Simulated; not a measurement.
PBE against PBE0 for [trigermane]+, multiplicity 2. Each level is taken at its own relaxed geometries (where no basis is named, def2-TZVP; DFT functionals carry a dispersion term only where D3 is named).

The structure compared is the lowest at PBE0 among those that both levels reach and that pass the checks made (modes over 15 cm⁻¹, clear bonding, no singlet with degenerate open orbitals and, where defined, T1 under 0.022 for singlets or 0.03 for open shells and <S²> within 0.1 of the pure value). Its geometry at PBE0:

```xyz
11

Ge     0.9772     1.5564     0.1395
Ge    -1.2263     0.2792     0.3572
Ge     0.0467    -1.7898    -0.4379
H      2.0575     0.7186     0.8147
H      1.1439     1.7635    -1.3614
H      0.5122     2.7820     0.9383
H     -2.2902     0.7760    -0.6226
H     -1.7311     0.1399     1.7941
H     -1.2064    -2.6225    -0.7408
H      0.8558    -2.2219     0.7796
H      0.8606    -1.3813    -1.6605
```
Charge +1, spin multiplicity 2.

```tsv
quantity	PBE	PBE0	PBE − PBE0
mean Ge–Ge bond (Å)	2.566	2.556	+0.009
mean Ge–H bond (Å)	1.540	1.528	+0.011
highest mode (cm⁻¹)	2167	2236	-69
harmonic zero-point energy (kcal/mol)	36.64	38.08	-1.44
```

The ab initio and DFT runs are unrestricted. Only some starts were tried; other isomers or loose complexes may lie lower. Modes are matched by rank, not by symmetry. 

PBE0 is itself an approximate functional, so these are differences between two approximations. Differences are taken before rounding.
Like structures have the same bonds, angles within 12° and torsions within 30°; open shells and d-metal species must also agree within 0.045 Å and 12 % in the top mode, and such a diatomic may not be both longer by over 0.015 Å and stiffer by over 3 % at one level, to screen out the grossest mismatches of electronic state.
Bonds are judged by distance (1.2 times the sum of covalent radii, 1.32 for bridging hydrogen, 1.5 where pieces are held stiffly; atoms across a flat four-ring of two O, N, S or halogen bridges, and doubly bridged s-block atoms, are not joined).
